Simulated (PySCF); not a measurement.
Point groups of optimised structures. Method: PBE0-D3(BJ)/def2-SVP geometry optimisation, gas phase (PySCF 2.14.0). The symmetry is that of the one conformer found, every atom within 0.08 Å of its image; none is proved a minimum here.

What symmetry has `[Cl:1][CH:2]1[CH2:3][CH2:4][CH2:5]1` with Cl1–C2–C3–C4 142°, C2–C3–C4–C5 -20°, C3–C4–C5–C2 20°, Cl1–C2–C5–C4 -142° (cyclobutyl chloride)?

Cs; near-prolate asymmetric top; symmetry number 1; 2 operations, which sort the 12 atoms into 9 sets; dipole 2.02 D, in the ac plane, which is the mirror; A, B, C = 10159, 2530, 2207 MHz; heavy atoms equivalent by symmetry: C3/C5.

What symmetry has `[CH:1]#[C:2][c:3]1[cH:4][cH:5][c:6]([S:7][CH3:8])[cH:9][cH:10]1` with C5–C6–S7–C8 180°, H–C8–S7–C6 -62° (nearest H)?

Cs; near-prolate asymmetric top; symmetry number 1; 2 operations, which sort the 18 atoms into 17 sets; dipole 1.72 D, in the ab plane, which is the mirror; A, B, C = 4099, 559.4, 493.8 MHz.

Point group, rotor type and polarity of `[F][Ge]([F])([F])[F]`?

Td; spherical top; symmetry number 12; 24 operations, which sort the 5 atoms into 2 sets; dipole forbidden by symmetry (computed 0.01 D).

`[CH2:1]=[CH:2][C@H:3]([CH3:4])[Cl:5]` with C1–C2–C3–C4 -122°: symmetry, top, dipole?

C1; asymmetric top; symmetry number 1; this conformer is chiral (no improper operation); dipole 1.96 D; A, B, C = 5653, 2779, 2033 MHz.

`[OH:1][B:2]([OH:3])[SiH3:4]` with H–O1–B2–O3 0°, O1–B2–O3–H 0°, H–Si4–B2–O1 2° (nearest H): symmetry, top, dipole?

Cs; asymmetric top; symmetry number 1; 2 operations, which sort the 9 atoms into 8 sets; dipole 3.72 D, in the ab plane, which is the mirror; heavy atoms equivalent by symmetry: none.

Run times: 5 timed runs behind this (PBE0-D3(BJ)/def2-SVP geometry optimisation; inputs of 5 to 18 atoms) needed 7.4 s to 3.2 min of wall time each (median 19 s), on one thread of Intel Xeon 6975P-C (where recorded). Some hosts were shared with other jobs.
